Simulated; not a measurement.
Results of a calculation; reference values are marked as such.
Correlation energies from several functionals, in hartree. Species: Ga+ [Ar] 3d10 4s2; Mg [Ne] 3s2; Ac2+ [Rn] 7s1. Level of theory: non-relativistic Kohn-Sham, r2SCAN, spin-polarised, spherical densities, point nucleus; meta-GGA in the generalised Kohn-Sham scheme (a radial shooting solver on a logarithmic mesh with Libxc functionals). Every spin shell is full or empty, so the densities are truly spherical. Functionals are evaluated on that one density, not self-consistently.

functional      Ga+        Mg     Ac2+
PW92        -2.7148  -0.88776  -9.2112
LYP         -1.4573  -0.46010  -4.7558
AM05        -2.5014  -0.79849  -8.6942
OP (B88)    -1.4041  -0.44399  -4.6674
TPSS        -1.4371  -0.41466  -5.4346
r2SCAN      -1.4589  -0.41317  -5.4913
B95         -1.7223  -0.46950  -6.7933
Tao-Mo      -1.3680  -0.36974  -5.3216

Timing: 3 timed runs behind this took 0.24 to 0.56 s of wall time each, on one thread (processor not recorded).
